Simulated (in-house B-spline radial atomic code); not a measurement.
Successive ionisation energies of meitnerium; each step leads to the configuration of the next row (after the last: [He] 2s2 2p3). Dirac energy differences include first-order Breit, QED and recoil terms. NIST's values go from ground level to ground level; the uncertainty of those that are theory runs from under 0.1 % in few-electron ions to several per cent in heavy many-electron ones. Computed with a B-spline radial code for spherical atoms: Dirac-Hartree-Fock, average of the configuration, finite nuclei.

```
   ion  configuration  ionisation energy (eV)  tabulated value (eV)    tabulated kind  computed minus tabulated (eV)  highest orbital  largest mean radius (bohr)
 Mt86+       [Ar] 3d5                 12717.5                 12530  tabulated theory                            188            3d5/2                     0.12029
 Mt87+       [Ar] 3d4                       ?                     ?  tabulated theory                              ?                ?                           ?
 Mt88+       [Ar] 3d3                 13165.8                 13400  tabulated theory                           -234            3d5/2                     0.11937
 Mt89+       [Ar] 3d2                 13392.4                 13700  tabulated theory                           -308            3d5/2                     0.11891
 Mt90+       [Ar] 3d1                       ?                     ?  tabulated theory                              ?                ?                           ?
 Mt91+   [Ne] 3s2 3p6                 15374.0                 14500  tabulated theory                            874            3p3/2                       0.118
 Mt92+   [Ne] 3s2 3p5                 15583.9                 14700  tabulated theory                            884            3p3/2                     0.11753
 Mt93+   [Ne] 3s2 3p4                 15795.0                 14900  tabulated theory                            895            3p3/2                     0.11711
 Mt94+   [Ne] 3s2 3p3                 16007.2                 15100  tabulated theory                            907            3p3/2                     0.11668
 Mt95+   [Ne] 3s2 3p2                 16220.6                 17900  tabulated theory                          -1679            3p3/2                     0.11626
 Mt96+   [Ne] 3s2 3p1                 16435.0                 18200  tabulated theory                          -1765            3p3/2                     0.11584
 Mt97+       [Ne] 3s2                 18666.1                 18700  tabulated theory                            -34            3s1/2                     0.10527
 Mt98+       [Ne] 3s1                 18899.7                 18900  tabulated theory                              0            3s1/2                     0.10495
 Mt99+   [He] 2s2 2p6                 39822.4                 36700  tabulated theory                           3122            2p3/2                    0.045141
Mt100+   [He] 2s2 2p5                       ?                     ?  tabulated theory                              ?                ?                           ?
Mt101+   [He] 2s2 2p4                 41001.0                 37800  tabulated theory                           3201            2p3/2                     0.04469
```

Problem. Fill in the row of Mt87+.

Solution. ionisation energy (eV): 12940.9; tabulated value (eV): 13200; computed minus tabulated (eV): -259; highest orbital: 3d5/2; largest mean radius (bohr): 0.11983.

Problem. Fill in the row of Mt90+.

Solution. ionisation energy (eV): 13620.7; tabulated value (eV): 13900; computed minus tabulated (eV): -279; highest orbital: 3d5/2; largest mean radius (bohr): 0.11846.

Problem. Fill in the row of Mt100+.

Solution. ionisation energy (eV): 40409.5; tabulated value (eV): 37200; computed minus tabulated (eV): 3210; highest orbital: 2p3/2; largest mean radius (bohr): 0.044914.

Problem. Where is the largest jump?

Solution. From Mt98+ to Mt99+, by a factor of 2.11 (18900 to 39822 eV); the highest orbital goes from 3s1/2 to 2p3/2.

Where a p, d or f electron is removed, the computed value is a mean over both j, so it misses the tabulated one by a part of the spin-orbit splitting; averaging over terms and missing correlation add to the gap, relatively most at low charge.

Timing: 17 timed runs behind this needed 0.3 to 0.57 s of wall time each (median 0.42 s), on one thread (processor not recorded).
